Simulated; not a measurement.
The gradient vanishes at this geometry of [SiH3Cl]+ (point group Cs).

```xyz
5

Si    -0.2161     0.1306     0.1209
Cl     1.8303    -0.0845     0.1827
H     -0.0569    -0.9134    -1.0880
H     -0.6484     1.4309    -0.4519
H     -0.9087    -0.5637     1.2364
```
Charge +1, spin multiplicity 2.

### Question
Minimum or saddle, according to PBE-D3(BJ)/def2-TZVP, unrestricted as run?

### Answer
Minimum. Harmonic wavenumbers (cm⁻¹): 366, 474, 489, 561, 654, 864 (the lowest ones). The finite-difference Hessian keeps the D3 coordination weights fixed. At this point <S²> = 0.75.
